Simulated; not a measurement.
Reactions of CH8AlSbSi, SMILES `[CH3][AlH][SiH2][SbH2]`.

Gas-phase electronic energies from the program, PBE0-D4/def2-TZVP geometries. CCSD(T)/CBS adds triple-zeta CCSD(T) − MP2 to the extrapolated MP2 energy (def2 sets, frozen cores). This one scheme is used for every species. Double bonds are as drawn, so ΔE can hold a change between cis and trans. DFT in def2-TZVPP. Elements past krypton have def2 core potentials. For Ge, Sb, Se outer-core shells are correlated without core-valence functions, which leaves a few kJ/mol of doubt a bond. Scalar relativity is left out up to krypton. Each species was taken in one conformer, which may not be the lowest. Close contacts that the SMILES don't draw, and that count in the energies: S···Al 2.56 Å in `[CH3][AlH][O]CS`.

| reaction | r2SCAN-D4 (kJ/mol) | CCSD/CBS(def2) (kJ/mol) | ωB97M-V (kJ/mol) | B2PLYP (kJ/mol) |
| --- | --- | --- | --- | --- |
| `[CH3][AlH][SiH2][SbH2]` + `C=N` → `C=N[SiH2][SbH2]` + `[CH3][AlH2]` | 0 | -9 | -11 | -17 |
| `[CH3][AlH][SiH2][SbH2]` + H₂ → `[SiH3][SbH2]` + `[CH3][AlH2]` | 22 | 4 | 5 | -3 |
| `[CH3][AlH][SiH2][SbH2]` + `C/N=C(\C)O` → `C/C(O)=[N]\[SbH2]` + `[CH3][AlH][SiH2]C` | 20 | 11 | 14 | 6 |
| `[CH3][AlH][SiH2][SbH2]` + `[SH][GeH3]` → `[CH3][AlH][S][GeH3]` + `[SiH3][SbH2]` | -97 | -107 | -105 | -109 |
| `[CH3][AlH][SiH2][SbH2]` + `[NH2][AlH2]` → `[CH3][AlH][NH][AlH2]` + `[SiH3][SbH2]` | -66 | -76 | -77 | -83 |
| `[CH3][AlH][SiH2][SbH2]` + HCl → `Cl[SiH2][SbH2]` + `[CH3][AlH2]` | -53 | -65 | -66 | -70 |
| `[CH3][AlH][SiH2][SbH2]` + `OCS` → `[CH3][AlH][O]CS` + `[SiH3][SbH2]` | -143 | -139 | -145 | -149 |
| `[CH3][AlH][SiH2][SbH2]` + H–F → `[CH3][AlH][SiH2]F` + `[SbH3]` | -53 | -59 | -61 | -73 |
| `[CH3][AlH][SiH2][SbH2]` + `O[SiH3]` → `[CH3][AlH][O][SiH3]` + `[SiH3][SbH2]` | -133 | -146 | -144 | -154 |
| `[CH3][AlH][SiH2][SbH2]` + `ClB[SeH]` → `[CH3][AlH][SiH2][SeH]` + `Cl[BH][SbH2]` | 77 | 61 | 67 | 62 |

Task: Give the CCSD(T)/CBS values in the same order. (Best estimate.)

Result: Computed: -3, 15, 14, -102, -71, -57, -137, -49, -138, 68 kJ/mol.

Largest T1 diagnostic: 0.015, for `Cl[BH][SbH2]`.

Wall-clock times of runs on species here (2 to 13 atoms): PBE0-D4/def2-TZVPP single point (25 runs), 0.05 to 7.5 s each; r2SCAN-D4/def2-TZVPP single point (25 runs), 0.2 to 11 s each; B97M-V/def2-TZVPP single point (24 runs), 0.15 to 75 s each; PBE0-D4/def2-TZVP relaxation (25 runs), 0.15 s to 3.6 min each; CCSD(T)/def2-TZVPP single point (25 runs), 0.1 s to 8.9 min each; PBE0-D4/def2-TZVP vibrational analysis (24 runs), 0.15 s to 7.9 min each. They ran on 2 to 4 threads of various Arm Neoverse and Intel Xeon processors (where recorded). Some hosts were shared, and the program was a development build.
